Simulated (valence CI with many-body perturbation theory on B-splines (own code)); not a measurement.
## Bh35+: calculated level list

Calculated by configuration interaction combined with many-body perturbation theory (CI+MBPT): four valence electrons over a frozen Dirac-Fock core [Xe] 4f14, radial functions for each j: 9 s, 9 p, 10 d, 8 f, 5 g, 3 h, 1 i, with the one-electron correlation potential Σ1 (screened to all orders), the two-electron term Σ2, the three-electron term Σ3, Breit, model QED; selected single and double excitations, second order for the rest (own B-spline code, finite nucleus).

The last digits are not significant, and no measured levels were compared; by estimate large intervals hold to a few tenths of a per cent, small ones and those within an open d or f shell to about a per cent. The list stops below the first excitations out of the core. Only levels of the ground parity were solved; by the run's estimate the other parity begins above the list, which can be wrong where configurations are misplaced.

Levels 1 to 31 of 31, with energies above the lowest level, (5d3/2^4) J=0. "Leading %" is the weight of the configuration and term that name the level; weights of strongly mixed levels are sums over their largest components and can fall short. In the jj column 3d3/2^4 stands for four electrons in 3d with j = 3/2. Lifetimes count E1, E2, E3, M1 and M2 decay at the calculated energies, and are blank where another channel may lead or the interval is too uncertain; long ones can be off by a factor of two.

| No. | Configuration | Term | J | E (eV) | Leading % | g | Lifetime | Second component | Leading jj |
| --- | --- | --- | --- | --- | --- | --- | --- | --- | --- |
| 1 | 5d⁴ | ³P | 0 | 0.000 | 61 |  |  | 24 % 5d⁴ ⁵D | 5d3/2^4 (99 %) |
| 2 | 5d⁴ | ⁵D | 1 | 27.076 | 55 | 1.498 | 4.04 μs | 45 % 5d⁴ ³P | 5d3/2^3 5d5/2 (99 %) |
| 3 | 5d⁴ | ³F | 4 | 30.970 | 27 | 1.059 |  | 25 % 5d⁴ ¹G | 5d3/2^3 5d5/2 (99 %) |
| 4 | 5d⁴ | ⁵D | 2 | 31.736 | 27 | 1.185 | 664 μs | 20 % 5d⁴ ¹D | 5d3/2^3 5d5/2 (97 %) |
| 5 | 5d⁴ | ³F | 3 | 32.632 | 31 | 1.103 | 47.8 ms | 20 % 5d⁴ ³G | 5d3/2^3 5d5/2 (98 %) |
| 6 | 5d⁴ | ⁵D | 2 | 56.761 | 58 | 1.331 | 2.40 μs | 14 % 5d⁴ ³P | 5d3/2^2 5d5/2^2 (98 %) |
| 7 | 5d⁴ | ⁵D | 0 | 56.865 | 67 |  | 1.79 μs | 24 % 5d⁴ ¹S | 5d3/2^2 5d5/2^2 (99 %) |
| 8 | 5d⁴ | ³H | 4 | 57.992 | 40 | 1.141 | 4.01 μs | 33 % 5d⁴ ⁵D | 5d3/2^2 5d5/2^2 (99 %) |
| 9 | 5d⁴ | ⁵D | 3 | 58.293 | 48 | 1.196 | 4.03 μs | 28 % 5d⁴ ³G | 5d3/2^2 5d5/2^2 (98 %) |
| 10 | 5d⁴ | ³H | 5 | 59.703 | 66 | 1.087 | 8.18 μs | 34 % 5d⁴ ³G | 5d3/2^2 5d5/2^2 (100 %) |
| 11 | 5d⁴ | ¹I | 6 | 60.868 | 55 | 1.071 | 5.18 ms | 44 % 5d⁴ ³H | 5d3/2^2 5d5/2^2 (100 %) |
| 12 | 5d⁴ | ³D | 1 | 60.922 | 45 | 1.045 | 4.37 μs | 38 % 5d⁴ ³P | 5d3/2^2 5d5/2^2 (98 %) |
| 13 | 5d⁴ | ³F | 3 | 61.793 | 45 | 1.053 | 6.32 μs | 22 % 5d⁴ ³G | 5d3/2^2 5d5/2^2 (99 %) |
| 14 | 5d⁴ | ³G | 4 | 62.321 | 51 | 1.036 | 19.6 μs | 41 % 5d⁴ ¹G | 5d3/2^2 5d5/2^2 (99 %) |
| 15 | 5d⁴ | ³F | 2 | 62.597 | 34 | 1.072 | 13.0 μs | 29 % 5d⁴ ³P | 5d3/2^2 5d5/2^2 (99 %) |
| 16 | 5d⁴ | ³F | 2 | 66.289 | 54 | 0.970 | 3.68 μs | 28 % 5d⁴ ³P | 5d3/2^2 5d5/2^2 (99 %) |
| 17 | 5d⁴ | ³F | 4 | 67.680 | 64 | 1.177 | 13.4 μs | 30 % 5d⁴ ¹G | 5d3/2^2 5d5/2^2 (99 %) |
| 18 | 5d⁴ | ¹D | 2 | 71.372 | 50 | 1.092 | 58.1 μs | 24 % 5d⁴ ³P | 5d3/2^2 5d5/2^2 (97 %) |
| 19 | 5d⁴ | ¹S | 0 | 76.323 | 54 |  | 13.1 μs | 45 % 5d⁴ ³P | 5d3/2^2 5d5/2^2 (95 %) |
| 20 | 5d⁴ | ⁵D | 4 | 87.819 | 42 | 1.183 | 1.98 μs | 23 % 5d⁴ ³H | 5d3/2 5d5/2^3 (98 %) |
| 21 | 5d⁴ | ³F | 3 | 88.048 | 40 | 1.229 | 1.78 μs | 35 % 5d⁴ ⁵D | 5d3/2 5d5/2^3 (99 %) |
| 22 | 5d⁴ | ³D | 1 | 89.503 | 44 | 1.052 | 1.46 μs | 30 % 5d⁴ ³P | 5d3/2 5d5/2^3 (99 %) |
| 23 | 5d⁴ | ³G | 5 | 90.253 | 66 | 1.140 | 3.54 μs | 34 % 5d⁴ ³H | 5d3/2 5d5/2^3 (100 %) |
| 24 | 5d⁴ | ³H | 6 | 90.604 | 55 | 1.089 | 4.27 μs | 44 % 5d⁴ ¹I | 5d3/2 5d5/2^3 (100 %) |
| 25 | 5d⁴ | ³F | 2 | 92.324 | 45 | 1.059 | 2.31 μs | 36 % 5d⁴ ³P | 5d3/2 5d5/2^3 (98 %) |
| 26 | 5d⁴ | ³D | 3 | 92.988 | 36 | 1.089 | 3.04 μs | 29 % 5d⁴ ¹F | 5d3/2 5d5/2^3 (99 %) |
| 27 | 5d⁴ | ¹S | 0 | 94.981 | 68 |  | 3.87 μs | 27 % 5d⁴ ³P | 5d3/2 5d5/2^3 (94 %) |
| 28 | 5d⁴ | ³P | 1 | 96.928 | 86 | 1.393 | 2.57 μs | 10 % 5d⁴ ³D | 5d3/2 5d5/2^3 (99 %) |
| 29 | 5d⁴ | ³F | 3 | 97.154 | 62 | 1.060 | 3.54 μs | 34 % 5d⁴ ¹F | 5d3/2 5d5/2^3 (100 %) |
| 30 | 5d⁴ | ¹G | 4 | 97.506 | 62 | 1.055 | 3.36 μs | 24 % 5d⁴ ³F | 5d3/2 5d5/2^3 (99 %) |
| 31 | 5d⁴ | ¹D | 2 | 98.258 | 54 | 1.122 | 3.58 μs | 27 % 5d⁴ ³P | 5d3/2 5d5/2^3 (96 %) |

The ionisation energy to 5d³ ²D3/2 of the next ion comes out as 1198.9 eV (NIST: 1197 ± 5 eV (theoretical)). All 31 levels together are meant to be complete up to 117.748 eV.

Cost: the calculation behind this took 2 min of wall time on one thread of Arm Neoverse V2. The host was shared, so the time is rough.
